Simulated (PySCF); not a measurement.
Isomers of C8H10S, one GFN2-xTB conformer each. Single-point energies are computed at PBE0/pcSseg-1 (PySCF, gas phase, no added dispersion term), electronic only.

Problem. Rank them by PBE0/pcSseg-1 energy, lowest first (kJ/mol).
A. `[CH3:1][c:2]1[cH:3][cH:4][cH:5][c:6]([SH:7])[c:8]1[CH3:9]` with C5–C6–S7–H -145° (2,3-dimethylbenzenethiol)
B. `[CH2:1]=[CH:2][c:3]1[s:4][cH:5][cH:6][c:7]1[CH2:8][CH3:9]` with C1–C2–C3–S4 0°, C6–C7–C8–C9 -1°
C. `[CH3:1][C:2](=[S:3])[C:4]1=[CH:5][CH:6]=[CH:7][CH2:8][CH2:9]1` with C1–C2–C4–C5 3°, C4–C5–C6–C7 15°, C6–C7–C8–C9 -32°, C7–C8–C9–C4 46°, C2–C4–C9–C8 151°
D. `[CH3:1][S:2][CH2:3][c:4]1[cH:5][cH:6][cH:7][cH:8][cH:9]1` with C1–S2–C3–C4 63°, S2–C3–C4–C5 -107°
E. `[CH2:1]=[CH:2][CH2:3][C:4](=[S:5])[C:6]1=[CH:7][CH2:8][CH2:9]1` with C1–C2–C3–C4 115°, C2–C3–C4–S5 -104°, C3–C4–C6–C7 6°
F. `[CH:1]#[C:2]/[CH:3]=[CH:4]/[C:5](=[S:6])[CH2:7][CH2:8][CH3:9]` with C3–C4–C5–S6 -5°, C4–C5–C7–C8 -67°, C5–C7–C8–C9 -63°
G. `[CH2:1]=[C:2]=[C:3]=[C:4]([CH2:5][CH3:6])[C:7]([CH3:8])=[S:9]` with C3–C4–C5–C6 -91°, C3–C4–C7–C8 -1°
H. `[CH3:1][S:2][c:3]1[cH:4][cH:5][cH:6][c:7]([CH3:8])[cH:9]1` with C1–S2–C3–C4 -2° (3-methylthioanisole)

Solution. A (0.0), H (7.1), D (15.1), B (88.7), C (112.3), E (257.6), G (288.8), F (292.7).

As drawn, the lowest has an aromatic ring and an S–H bond, which the highest lacks; the highest has a C≡C bond, a C=S bond and a C=C bond outside aromatic rings, which the lowest lacks. Neighbours about 10 kJ/mol apart or less (Cc1cccc(S)c1C and CSc1cccc(C)c1; CSc1cccc(C)c1 and CSCc1ccccc1; C=C=C=C(CC)C(C)=S and C#C/C=C/C(=S)CCC) can change places with a better method, another conformer or zero-point energy. GFN2-xTB itself gives, in the same order: 0.0, 23.0, 38.1, 91.1, 103.6, 238.7, 271.6, 270.0. Both levels put the same isomer lowest; measured from each level's own lowest isomer, the values differ by up to 23.0 kJ/mol (CSCc1ccccc1: 38.1 against 15.1).

Problem. Which frontier levels, dipoles and rotational constants go with these structures?

Solution. 
```json
{"SMILES": "Cc1cccc(S)c1C", "HOMO (eV, PBE0/pcSseg-1)": "-6.41", "LUMO (eV)": "-0.23", "dipole (D)": "1.89", "A, B, C (MHz)": "2212, 1183, 780.1"}
{"SMILES": "CSc1cccc(C)c1", "HOMO (eV, PBE0/pcSseg-1)": "-6.00", "LUMO (eV)": "-0.14", "dipole (D)": "1.13", "A, B, C (MHz)": "3092, 867.5, 683.3"}
{"SMILES": "CSCc1ccccc1", "HOMO (eV, PBE0/pcSseg-1)": "-6.28", "LUMO (eV)": "-0.45", "dipole (D)": "1.50", "A, B, C (MHz)": "2917, 868.5, 794.4"}
{"SMILES": "C=Cc1sccc1CC", "HOMO (eV, PBE0/pcSseg-1)": "-6.10", "LUMO (eV)": "-1.20", "dipole (D)": "1.19", "A, B, C (MHz)": "2046, 1174, 752.9"}
{"SMILES": "CC(=S)C1=CC=CCC1", "HOMO (eV, PBE0/pcSseg-1)": "-6.08", "LUMO (eV)": "-2.66", "dipole (D)": "3.61", "A, B, C (MHz)": "2814, 940.5, 723.2"}
{"SMILES": "C=CCC(=S)C1=CCC1", "HOMO (eV, PBE0/pcSseg-1)": "-6.26", "LUMO (eV)": "-2.58", "dipole (D)": "3.20", "A, B, C (MHz)": "1905, 1016, 728.5"}
{"SMILES": "C=C=C=C(CC)C(C)=S", "HOMO (eV, PBE0/pcSseg-1)": "-6.31", "LUMO (eV)": "-3.12", "dipole (D)": "3.44", "A, B, C (MHz)": "2009, 883.9, 647.3"}
{"SMILES": "C#C/C=C/C(=S)CCC", "HOMO (eV, PBE0/pcSseg-1)": "-6.35", "LUMO (eV)": "-3.01", "dipole (D)": "2.92", "A, B, C (MHz)": "1988, 752.6, 615.3"}
```

Problem. As an exercise, what shares would exp(−E/RT) give at 500 K from these electronic energies alone (no entropy, no degeneracies)?

Solution. RT = 4.157 kJ/mol: Cc1cccc(S)c1C 82.9 %, CSc1cccc(C)c1 14.9 %, CSCc1ccccc1 2.2 %, C=Cc1sccc1CC under 0.1 %, CC(=S)C1=CC=CCC1 under 0.1 %, C=CCC(=S)C1=CCC1 under 0.1 %, C=C=C=C(CC)C(C)=S under 0.1 %, C#C/C=C/C(=S)CCC under 0.1 %.

Run times: 8 timed runs behind this (PBE0/pcSseg-1 NMR shielding; inputs of 19 atoms) took 30 to 86 s of wall time each (median 41 s), on one thread of various Arm Neoverse and Intel Xeon processors (where recorded). Some hosts were shared, so the times are rough.
